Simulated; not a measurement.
Neutral terbium, configuration [Xe] 4f9 6p2 (not the ground configuration). All-electron calculation, non-relativistic Kohn-Sham, SCAN, spin-polarised, spherical densities, point nucleus; open shells are filled with parallel spins first (spin-orbit coupling, left out, can overturn this in heavy ions); meta-GGA in the generalised Kohn-Sham scheme; relativity is left out, which matters for an element this heavy. Program: a radial shooting solver on a logarithmic mesh with Libxc functionals.

Unscreened Slater integrals over Kohn-Sham orbitals (cm^-1). They are taken over the spin-up orbitals.

F0(6p,6p): 36784
F2(6p,6p): 20137
F0(6p,4f): 48170
F2(6p,4f): 4211.2
G2(6p,4f): 1038.4
G4(6p,4f): 921.33
F0(6p,5p): 46791
F2(6p,5p): 8608.7
G0(6p,5p): 1520.3
G2(6p,5p): 1975.3
F0(6p,5s): 47139
G1(6p,5s): 2290.4
F0(4f,4f): 246520
F2(4f,4f): 115320
F4(4f,4f): 72003
F6(4f,4f): 51703
F0(4f,5p): 149670
F2(4f,5p): 49645
G2(4f,5p): 25383
G4(4f,5p): 19567
F0(4f,5s): 164800
G3(4f,5s): 27876
F0(5p,5p): 123720
F2(5p,5p): 66421
F0(5p,5s): 130980
G1(5p,5s): 89377
F0(5s,5s): 139920

Derived for the open shells (J is the average intra-shell exchange parameter used in DFT+U). 4f: F4/F2 = 0.624, F6/F2 = 0.448, J = (286 F2 + 195 F4 + 250 F6)/6435 = 9316 cm^-1. 6p: J = F2/5 = 4027 cm^-1.

Cost: the run behind this took 0.24 s (wall time) on one thread (processor not recorded).
